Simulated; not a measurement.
`C=[CH][SnH]([Cl])[Cl]` → Cl• + `C=[CH][SnH][Cl]`• at 500 K and 1 bar (homolysis of the Cl–Sn bond).

Isolated molecules relaxed with PBE0-D4/def2-TZVP; ΔE leaves out vibrations. CBS: MP2 limit from def2 TZ/QZ plus the TZ coupled-cluster correction, frozen cores. This one scheme is used for every species, atoms too. Open shells (•) are unrestricted, without spin–orbit coupling. Spin–orbit coupling would lower the free atoms: a little for Cl. def2 core potentials past Kr. For Sn outer-core shells are correlated without core-valence functions, so the limit isn't a true one: a few kJ/mol of doubt a bond, and 10 to 20 or more in all where bonds break to atoms. Each species was taken in one conformer, which may not be the lowest.

```csv
species,CCSD(T)/CBS energy (Eh),H − E (kJ/mol),S (J/(mol·K))
`C=[CH][SnH]([Cl])[Cl]`,-1212.15837,182.9,446.1
Cl•,-459.70966,10.4,179.0
`C=[CH][SnH][Cl]`•,-752.29505,167.9,401.0
```

H − E and S are ideal-gas, rigid-rotor, harmonic terms from PBE0-D4/def2-TZVP, for one conformer and one mirror image of each species, with the whole ground term of open shells counted as degenerate. 1 Eh = 2625.50 kJ/mol, R = 8.31446 J/(mol·K).

Task: By hand: ΔE, ΔH, ΔS and ΔG.

Result: ΔE = (-459.70966) + (-752.29505) − (-1212.15837) = 0.15366 Eh = 403.4 kJ/mol. Δ(H − E) = 10.4 + 167.9 − 182.9 = -4.6, so ΔH = 398.8 kJ/mol. ΔS = 179.0 + 401.0 − 446.1 = 133.9 J/(mol·K). ΔG = 398.8 − 500 × (133.9)/1000 = 331.9 kJ/mol.

Task: By hand: the equilibrium constant, and the temperature at which ΔG would vanish if ΔH and ΔS stayed fixed.

Result: log₁₀ K = −ΔG/(RT ln 10) = -34.7. ΔG = 0 at ΔH/ΔS = 2978 K, far beyond where these terms or the molecules hold.

The number of gas molecules changes by +1, which sets the sign of ΔS. A doubt of 5 kJ/mol in ΔE shifts log₁₀ K by 0.5 here. Other conformers and mirror images would add mixing entropy, several J/(mol·K) or more a flexible species. These are equilibria of isolated gas molecules and say nothing of rates. Largest T1 diagnostic: 0.019 (customary marks: 0.02 for closed shells, 0.045 for open ones).

Wall times of runs on species here (8 to 9 atoms): PBE0-D4/def2-TZVP relaxation (2 runs), 30 to 35 s each; PBE0-D4/def2-TZVP vibrational analysis (2 runs), 96 s to 2.5 min each. They ran on 4 threads of Arm Neoverse V2. The hosts were shared, and the program was a development build.
